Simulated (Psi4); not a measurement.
Input for Psi4:
```
memory 2 GB

molecule {
-1 1
  C     1.03122527    0.26943619   -0.15666116
  N     0.07689921    1.17287628    0.12394473
  C    -0.98983936    0.36178684    0.22336621
  N    -0.72726811   -0.91718413    0.02493251
  N     0.60301301   -0.97797007   -0.22520459
  H     2.06709405    0.54175000   -0.31383194
  H    -1.98391828    0.72685719    0.44789311
}

set basis 6-311++g**

energy('m06-2x')
print_variables()
```

### Question
What is the computed total energy (M06-2X/6-311++G** in Psi4)?

### Answer
-241.665931 Ha

### Question
Estimate the nuclear repulsion energy that M06-2X/6-311++G** returns for this input.

### Answer
156.4952 Eh

### Question
Estimate the number of basis functions that M06-2X/6-311++G** returns for this input.

### Answer
124

### Question
Roughly what does it cost on one core?

### Answer
around 25 core-seconds (rough).
